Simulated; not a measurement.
Reactions of CH$_{6}$BGa, SMILES `C[BH][GaH2]`.

Computed with an electronic-structure code on PBE0-D4/def2-TZVP structures; ΔE is electronic, products minus reactants. CCSD(T)/CBS is the MP2 limit (def2-TZVPP, def2-QZVPP) plus CCSD(T) − MP2 in def2-TZVPP, frozen cores. This one scheme is used for every species. Functionals use def2-TZVPP. def2 core potentials past Kr. For Ga, I outer-core shells are correlated without core-valence functions, which leaves a few kJ/mol of doubt a bond. Scalar relativity is left out up to krypton. Each species was taken in one conformer, which may not be the lowest. Close contacts that the SMILES don't draw, and that count in the energies: Ga···O 2.21 Å in `OB[NH][GaH2]`; Ga···O 2.20 Å in `O[Si](O)(O)[O][GaH2]`; Ga···S 2.70 Å in `N[SiH](S)[GaH2]`.

```json
{"reaction": "`C[BH][GaH2]` + NH₃ → `CBN` + `[GaH3]`", "r2SCAN-D4 (kJ/mol)": "-156", "MP2/CBS(def2) (kJ/mol)": "-155", "PBE-D4 (kJ/mol)": "-150", "PBE0-D4 (kJ/mol)": "-154", "CCSD(T)/CBS(def2) (kJ/mol)": "-150"}
{"reaction": "`C[BH][GaH2]` + HI → `[GaH2][I]` + `BC`", "r2SCAN-D4 (kJ/mol)": "-156", "MP2/CBS(def2) (kJ/mol)": "-169", "PBE-D4 (kJ/mol)": "-145", "PBE0-D4 (kJ/mol)": "-154", "CCSD(T)/CBS(def2) (kJ/mol)": "-157"}
{"reaction": "`C[BH][GaH2]` + `OBNCO` → `OB[NH][GaH2]` + `CBCO`", "r2SCAN-D4 (kJ/mol)": "-104", "MP2/CBS(def2) (kJ/mol)": "-113", "PBE-D4 (kJ/mol)": "-88", "PBE0-D4 (kJ/mol)": "-95", "CCSD(T)/CBS(def2) (kJ/mol)": "-105"}
{"reaction": "`C[BH][GaH2]` + `O[SiH2]O[Si](O)(O)O` → `O[Si](O)(O)[O][GaH2]` + `CB[SiH2]O`", "r2SCAN-D4 (kJ/mol)": "43", "MP2/CBS(def2) (kJ/mol)": "49", "PBE-D4 (kJ/mol)": "39", "PBE0-D4 (kJ/mol)": "44", "CCSD(T)/CBS(def2) (kJ/mol)": "48"}
{"reaction": "`C[BH][GaH2]` + HCl → `Cl[BH][GaH2]` + CH₄", "r2SCAN-D4 (kJ/mol)": "-99", "MP2/CBS(def2) (kJ/mol)": "-101", "PBE-D4 (kJ/mol)": "-98", "PBE0-D4 (kJ/mol)": "-97", "CCSD(T)/CBS(def2) (kJ/mol)": "-98"}
{"reaction": "`C[BH][GaH2]` + `O[SiH2]F` → `CBO[SiH2]F` + `[GaH3]`", "r2SCAN-D4 (kJ/mol)": "-153", "MP2/CBS(def2) (kJ/mol)": "-153", "PBE-D4 (kJ/mol)": "-142", "PBE0-D4 (kJ/mol)": "-148", "CCSD(T)/CBS(def2) (kJ/mol)": "-150"}
{"reaction": "`C[BH][GaH2]` + `N[SiH2]S` → `N[SiH](S)[GaH2]` + `BC`", "r2SCAN-D4 (kJ/mol)": "-39", "MP2/CBS(def2) (kJ/mol)": "-36", "PBE-D4 (kJ/mol)": "-43", "PBE0-D4 (kJ/mol)": "-39", "CCSD(T)/CBS(def2) (kJ/mol)": "-32"}
{"reaction": "`C[BH][GaH2]` + SiH₄ → `[SiH3][BH][GaH2]` + CH₄", "r2SCAN-D4 (kJ/mol)": "1", "MP2/CBS(def2) (kJ/mol)": "8", "PBE-D4 (kJ/mol)": "-2", "PBE0-D4 (kJ/mol)": "1", "CCSD(T)/CBS(def2) (kJ/mol)": "3"}
{"reaction": "`C[BH][GaH2]` + `NCS` → `CBSCN` + `[GaH3]`", "r2SCAN-D4 (kJ/mol)": "-140", "MP2/CBS(def2) (kJ/mol)": "-136", "PBE-D4 (kJ/mol)": "-135", "PBE0-D4 (kJ/mol)": "-134", "CCSD(T)/CBS(def2) (kJ/mol)": "-128"}
{"reaction": "`C[BH][GaH2]` + `[BH2][GaH][CH3]` → `C[BH][GaH][CH3]` + `[BH2][GaH2]`", "r2SCAN-D4 (kJ/mol)": "1", "MP2/CBS(def2) (kJ/mol)": "0", "PBE-D4 (kJ/mol)": "1", "PBE0-D4 (kJ/mol)": "1", "CCSD(T)/CBS(def2) (kJ/mol)": "0"}
```

Largest T1 diagnostic: 0.015, for `[SiH3][BH][GaH2]`.

Wall-clock times of runs on species here (2 to 13 atoms): PBE-D4/def2-TZVPP single point (27 runs), 0.25 to 8.5 s each on 2 to 4 threads, plus one NVIDIA H100 GPU for 2 of the runs; PBE0-D4/def2-TZVPP single point (27 runs), 0.2 to 14 s each on 2 to 4 threads, plus one NVIDIA H100 GPU for 2 of the runs; CCSD(T)/def2-QZVPP single point (10 runs), 0.95 to 39 s each on 2 threads, plus one NVIDIA H100 GPU for 4 of the runs; MP2/def2-QZVPP single point (17 runs), 6.5 to 28 s each on 2 to 4 threads, plus one NVIDIA H100 GPU for 3 of the runs; PBE0-D4/def2-TZVP relaxation (27 runs), 0.65 s to 2 min each on 2 to 4 threads, plus one NVIDIA H100 GPU for 4 of the runs; PBE0-D4/def2-TZVP vibrational analysis (22 runs), 1.5 s to 2.8 min each on 2 threads, plus one NVIDIA H100 GPU for 2 of the runs. They ran on various AMD EPYC and Arm Neoverse processors (where recorded). Some hosts and some GPUs were shared, and the program was a development build.
